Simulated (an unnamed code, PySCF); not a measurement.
Eu(NC)3 in two programs

Eu(NC)3 (singlet in the valence; each metal's 4f electrons, 6 of them, lie in its core potential, out of spins and levels), relaxed with PySCF 2.14.0, RKS PBE0, Eu lcecp-1-SVP with ECP52, N def2-SVP, C def2-SVP; non-relativistic Hamiltonian with scalar-relativistic core potentials where named; density fitting; no spin-orbit coupling:

```xyz
7

Eu    0.0000    0.0000    0.0000
N     2.2361    0.0000    0.0000
C     3.4232   -0.0001    0.0000
N    -1.1180    1.9366    0.0000
C    -1.7115    2.9646    0.0000
N    -1.1181   -1.9365    0.0000
C    -1.7117   -2.9645    0.0000
```

There the HOMO–LUMO gap is 5.22 eV. The 4f levels lie in the core potential and are missing.

The same geometry by the unnamed code (PBE, PAW with the 4f shell of lanthanides and the 5f shell of actinides in the valence, a periodic box with 9 Å of vacuum; gaps over both spins; site moments in spheres, but by Gaussian weights under spin-orbit coupling, so that the two can't be compared; unpaired electrons at the start: 6, along z under spin-orbit coupling; the open shells may stand above their lowest state):

```tsv
spin-orbit coupling	U on f (eV)	gap (eV)	spin moment on Eu1 (μB)	orbital moment of its f shell (μB)	largest force component (eV/Å)
without	0	0.01	6.16	–	0.90
without	5	0.10	6.16	–	0.96
```

(1) What does the run with spin-orbit coupling and with U = 0 eV give?

Some levels of the plane-wave runs are partly filled under the smearing, so their gaps are between more and less than half filled ones.

Semilocal functionals tend to give orbital moments well under those of Hund's rules.

Without U the plane-wave gap ends on 4f levels, which the Gaussian run lacks; U moves filled and empty 4f levels apart, though the lowest empty ones can remain 4f.

The spin-orbit runs use fully relativistic datasets of their own, so changes of a few hundredths of an eV needn't come from the coupling.

A frequency check found unstable modes (1, the lowest at -18 cm⁻¹), so the relaxed geometry is a saddle point, or these are noise. An lcecp potential fixes the number of 4f electrons, so in runs with it no electron can move into or out of that shell.

Results:

(1) gap (eV): 0.00, spin moment on Eu1 (μB): 6.01, orbital moment of its f shell (μB): 1.09, largest force component (eV/Å): 0.83. It took 120 s on 2 threads of Intel(R) Xeon(R) Platinum 8559C (Emerald Rapids) (shared host), peak memory 3.2 GiB.
